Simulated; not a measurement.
Reactions of `OC[SiH2]O`.

Calculated with an electronic-structure code (gas phase, PBE0-D4/def2-TZVP geometries, no zero-point term in ΔE). CCSD(T)/CBS is the MP2 limit (def2-TZVPP, def2-QZVPP) plus CCSD(T) − MP2 in def2-TZVPP, frozen cores. This one scheme is used for every species. For Se outer-core shells are correlated without core-valence functions, which leaves a few kJ/mol of doubt a bond. Scalar relativity is left out up to krypton. One conformer a species, not always the lowest.

Task: Order these by ΔE at CCSD(T)/CBS, lowest first. (Best estimate.)
A. `OC[SiH2]O` + `O[SiH2][SiH]([SiH3])S` → `OC[SiH2][SiH2]O` + `O[SiH]([SiH3])S`
B. `OC[SiH2]O` + `N/C(O)=N\C=O` → `O=C[SiH](O)CO` + `N=C(N)O`
C. `OC[SiH2]O` + `[SiH3]S` → `O[SiH2]S[SiH3]` + CH₃OH
D. `OC[SiH2]O` + `NC(O)(O)F` → `NC(O)(F)[SiH2]O` + `OCO`
E. `OC[SiH2]O` + `C[SiH](O)O` → `C[SiH](O)O[SiH2]O` + CH₃OH
F. `OC[SiH2]O` + `CC[NH][AlH2]` → `O[SiH2][NH][AlH2]` + `CCCO`
G. `OC[SiH2]O` + H₂Se → `OC[SiH2][SeH]` + H₂O

Result: E (-146.7 kJ/mol), F (-134.6 kJ/mol), C (-91.7 kJ/mol), A (+9.5 kJ/mol), G (+23.1 kJ/mol), D (+37.2 kJ/mol), B (+63.3 kJ/mol).

Largest T1 diagnostic: 0.016, for `N/C(O)=N\C=O`.

Wall times of runs on species here: CCSD(T)/def2-TZVPP single point (21 runs), 0.3 s to 16 min each. They ran on 2 to 4 threads of various AMD EPYC, Arm Neoverse and Intel Xeon processors (where recorded), plus one NVIDIA H100 GPU for one of the runs. Some shared hosts and GPUs; development build.
